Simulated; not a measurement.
Rn+, 85 electrons, occupied as [Xe] 4f14 5d10 6s1.5 6p5.5 (fractional occupations, a model configuration).

Method: Dirac Kohn-Sham, PBE, spin-unpolarised, spherical densities, finite nucleus; open shells fill j = l - 1/2 first; Fermi nuclear charge, rms radius 5.6915 fm; computed with a radial shooting solver on a logarithmic mesh with Libxc functionals.

Energy parts (Ry):
part                        energy
total                  -47222.6148
kinetic                 55938.1594
electron-nucleus      -120239.6126
Hartree                 17926.6929
exchange-correlation     -847.8546

Orbitals (lengths in bohr, moments of r in powers of bohr):
orbital	occ.	eigenvalue (Ry)	<1/r>	small-component weight
1s1/2	2	-7229.717	109.2	1.09e-01
2s1/2	2	-1315.935	27.24	2.53e-02
2p1/2	2	-1266.836	27.20	2.55e-02
2p3/2	4	-1064.683	21.08	2.21e-02
3s1/2	2	-323.2382	9.968	8.60e-03
3p1/2	2	-300.7989	9.882	8.56e-03
3p3/2	4	-255.0784	8.274	7.57e-03
3d3/2	4	-218.3906	8.175	7.46e-03
3d5/2	6	-208.8173	7.830	7.20e-03
4s1/2	2	-77.60307	4.253	3.03e-03
4p1/2	2	-67.68096	4.145	2.93e-03
4p3/2	4	-56.18920	3.590	2.55e-03
4d3/2	4	-40.06872	3.400	2.34e-03
4d5/2	6	-37.92740	3.279	2.25e-03
4f5/2	6	-16.88722	2.975	1.90e-03
4f7/2	8	-16.36971	2.929	1.86e-03
5s1/2	2	-15.48119	1.821	8.82e-04
5p1/2	2	-11.88220	1.705	7.93e-04
5p3/2	4	-9.48000	1.502	6.69e-04
5d3/2	4	-4.30824	1.251	4.83e-04
5d5/2	6	-3.98221	1.206	4.56e-04
6s1/2	1.5	-2.27554	0.7109	1.75e-04
6p1/2	2	-1.40786	0.6030	1.26e-04
6p3/2	3.5	-1.11290	0.5249	9.77e-05

The highest occupied level is 6p3/2 at -15.142 eV. The electron density at the nucleus is 3.76e+06 e/bohr^3.

Cost: the calculation behind this took 0.18 s (wall time) on one thread (processor not recorded).
